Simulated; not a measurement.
Basis sets compared for BeMe(OMe) (C2H6BeO). Charge 0, multiplicity 1. Geometry r2SCAN-D4/def2-TZVP. The program on 4 threads of Arm Neoverse V1 on a shared host; times are rough, and most runs start from earlier orbitals.

Cartesian coordinates in Å:
```
Be 0.2660 0.3428 0.3631
C 1.0629 1.3613 1.4479
H 1.4790 2.2448 0.9534
H 1.8964 0.8578 1.9480
H 0.3959 1.7256 2.2359
O -0.3894 -0.4960 -0.5287
C -1.0403 -1.3325 -1.4174
H -0.8264 -1.0430 -2.4525
H -2.1254 -1.2894 -1.2689
H -0.7188 -2.3714 -1.2808
```

B3LYP takes the VWN-RPA correlation.

Binding counts from free atoms (Be singlet, C triplet, H doublet, O triplet) in the same basis, without a counterpoise term.

```csv
level,functions,energy (Eh),HOMO (eV),LUMO (eV),binding per atom (eV),wall time
HF/STO-3G,26,-166.6615,-9.93,9.01,3.56,0.25 s
HF/6-31G,48,-168.7265,-11.53,4.85,2.81,0.4 s
PBE-D4/def2-SVP,81,-169.4849,-6.69,-0.05,3.98,0.8 s
B3LYP-D4/6-31G,48,-169.8272,-7.78,1.54,3.84,0.7 s
PBE0-D4/def2-SVP,81,-169.5085,-8.23,0.66,3.92,1 s
```

(1) Estimate the rows for HF/def2-TZVP, PBE-D4/def2-TZVP, B3LYP-D4/def2-TZVP, PBE0-D4/def2-TZVP (with forces).

Results:

(1) 
| level | functions | energy (Eh) | HOMO (eV) | LUMO (eV) | binding per atom (eV) | wall time |
| --- | --- | --- | --- | --- | --- | --- |
| HF/def2-TZVP | 148 | -168.8471 | -11.63 | 1.56 | 2.93 | 0.6 s |
| PBE-D4/def2-TZVP | 148 | -169.6813 | -6.73 | -0.50 | 3.96 | 1.4 s |
| B3LYP-D4/def2-TZVP | 148 | -169.9353 | -8.02 | -0.16 | 3.91 | 1.9 s |
| PBE0-D4/def2-TZVP (with forces) | 148 | -169.7018 | -8.24 | 0.09 | 3.89 | 2.7 s |
